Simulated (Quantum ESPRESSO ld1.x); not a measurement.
All-electron atom: the francium ion Fr51+ in [Ar] 3d10 4s1.5 4p6 5p0.5 (fractional occupations, a model configuration).

All-electron calculation, scalar-relativistic Kohn-Sham, LDA (Slater exchange, VWN5 correlation), spin-polarised, spherical densities, point nucleus; open shells are filled with parallel spins first. Program: ld1.x of Quantum ESPRESSO 7.5.

Energy parts (eV):
| part | energy |
|---|---|
| total | -606886.8 |
| kinetic | 706796.6 |
| electron-nucleus | -1420389.2 |
| Hartree | 115001.6 |
| exchange-correlation | -8295.8 |

Orbitals (lengths in bohr, moments of r in powers of bohr; <r^-3> diverges for s and p1/2; r(90%) holds 90 % of the orbital's charge):
| orbital | occ. | eigenvalue (eV) | <r> | r(90%) | <r^-3> | <1/r> |
|---|---|---|---|---|---|---|
| 1s up | 1 | -104077 | 0.01480 | 0.0273 | - | 111.5 |
| 1s down | 1 | -104076 | 0.01480 | 0.0273 | - | 111.5 |
| 2s up | 1 | -21265.8 | 0.06215 | 0.0968 | - | 26.26 |
| 2s down | 1 | -21265.1 | 0.06215 | 0.0968 | - | 26.26 |
| 2p up | 3 | -18399.1 | 0.05713 | 0.0933 | 37650 | 22.52 |
| 2p down | 3 | -18398.3 | 0.05713 | 0.0933 | 37650 | 22.52 |
| 3s up | 1 | -7187.96 | 0.1584 | 0.232 | - | 9.854 |
| 3s down | 1 | -7187.01 | 0.1584 | 0.232 | - | 9.855 |
| 3p up | 3 | -6374.51 | 0.1607 | 0.240 | 9265 | 8.795 |
| 3p down | 3 | -6373.51 | 0.1606 | 0.240 | 9266 | 8.796 |
| 3d up | 5 | -5636.28 | 0.1451 | 0.223 | 1084 | 8.212 |
| 3d down | 5 | -5635.36 | 0.1451 | 0.223 | 1084 | 8.212 |
| 4s up | 1 | -3396.74 | 0.3167 | 0.448 | - | 4.777 |
| 4s down | 0.5 | -3393.89 | 0.3166 | 0.448 | - | 4.778 |
| 4p up | 3 | -3094.13 | 0.3289 | 0.469 | 3148 | 4.367 |
| 4p down | 3 | -3091.25 | 0.3288 | 0.469 | 3149 | 4.368 |
| 5p up | 0.5 | -1830.85 | 0.5588 | 0.778 | 1418 | 2.594 |
| 5p down | 0 | -1825.63 | 0.5585 | 0.778 | 1422 | 2.597 |

The highest occupied level is 5p up at -1830.8 eV. The density falls to 0.001 e/bohr^3 at r = 1.09 bohr.

Timing: the run behind this took 1.2 s on one thread (processor not recorded).
